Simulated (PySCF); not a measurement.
**ORD: `CS([C@@H]1[C@H](C)C1)(=O)=O`, C5H10O2S**

Geometry:
| atom | x (Å) | y (Å) | z (Å) |
| --- | --- | --- | --- |
| C1 | -1.319 | -1.224 | 0.364 |
| C2 | -1.172 | 0.214 | 0.790 |
| C3 | -1.438 | 1.313 | -0.189 |
| C4 | -0.042 | 1.067 | 0.294 |
| S5 | 1.130 | 0.442 | -0.918 |
| C6 | 2.131 | -0.773 | -0.010 |
| O7 | 0.435 | -0.236 | -1.979 |
| O8 | 1.996 | 1.532 | -1.278 |
| H9 | -0.764 | -1.884 | 1.030 |
| H10 | -0.963 | -1.354 | -0.654 |
| H11 | -2.368 | -1.512 | 0.407 |
| H12 | -1.470 | 0.395 | 1.818 |
| H13 | -1.631 | 1.023 | -1.211 |
| H14 | -1.950 | 2.210 | 0.127 |
| H15 | 0.446 | 1.776 | 0.944 |
| H16 | 2.909 | -1.116 | -0.681 |
| H17 | 2.565 | -0.272 | 0.845 |
| H18 | 1.497 | -1.595 | 0.289 |

The calculation used PySCF, TDDFT LC-wPBE/def2-SVPD circular dichroism and optical rotation, one conformer, gas phase. Geometry: GFN2-xTB.

The molecule is flexible and this is one conformer; a measurement averages over conformers.

Stereocentres: C2 R, C4 S.

Problem. Give the optical rotatory dispersion at 633, 589.3, 546, 436, 405, 365, 355 nm.

Solution. [α] in deg dm⁻¹ (g/mL)⁻¹:
```
λ (nm)  origin-invariant length gauge  modified velocity gauge  length gauge (centre of mass)  isotropic polarisability (au)
   633                          -19.3                    -19.2                          -19.3                           82.2
 589.3                          -22.5                    -22.3                          -22.5                           82.4
   546                          -26.5                    -26.4                          -26.5                           82.7
   436                          -43.7                    -43.4                          -43.6                           83.8
   405                          -51.7                    -51.4                          -51.6                           84.3
   365                          -66.0                    -65.6                          -65.9                           85.3
   355                          -70.5                    -70.1                          -70.4                           85.5
```

Problem. And for the mirror image at 589.3 nm?

Solution. +22.5 deg dm⁻¹ (g/mL)⁻¹ (origin-invariant length gauge): the same size and the opposite sign.

Problem. What is the molar rotation [Φ] = [α]·M/100 of the geometry above at 589.3 nm?

Solution. With M = 134.19 g/mol, -30.2 deg cm² dmol⁻¹ (origin-invariant length gauge).

The first excitation lies at 8.37 eV (148 nm) with R = +23.7 × 10⁻⁴⁰ esu² cm² (velocity form).

Cost: the PySCF run behind this (18 atoms in its input) needed 3.6 min of wall time on one thread of Arm Neoverse N1, with a peak memory of 1 GiB. The host was shared, so the time is rough.
